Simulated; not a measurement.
All-electron atom: Sg in [Rn] 5f14 6d4 7s2. Calculated with a radial shooting solver on a logarithmic mesh with Libxc functionals: scalar-relativistic Kohn-Sham, PBE, spin-polarised, spherical densities, finite nucleus; open shells are filled with parallel spins first (spin-orbit coupling, left out, can overturn this in heavy ions); Fermi nuclear charge, rms radius 5.97 fm (estimated from 0.836 A^(1/3) + 0.57 fm).

Normalised radial functions P(r) = r R(r), r in bohr:

```
   r/bohr * 6p up (the largest magnitude, 1.01, reaches the edge; | marks zero)
 0.002955                             |*
 0.004853                             |*
 0.007969                             | *
  0.01319                             |   *
  0.02166                             |    *
  0.03557                             |   *
  0.05888                          *  |
  0.09669                      *      |
   0.1588                             |   *
   0.2628                             |      *
   0.4316                *            |
   0.7088                             |  *
    1.173                             |                          *
    1.927                             |              *
    3.164                             | *
    5.237                             *
      8.6                             *
    14.12                             *
```

6p up: eigenvalue -40.715 eV, 4 radial nodes at r = 0.0490, 0.139, 0.313, 0.683 bohr, <r> = 1.38 bohr, 90 % of the charge inside 1.99 bohr.

Timing: the calculation behind this needed 0.38 s of wall time on one thread (processor not recorded).
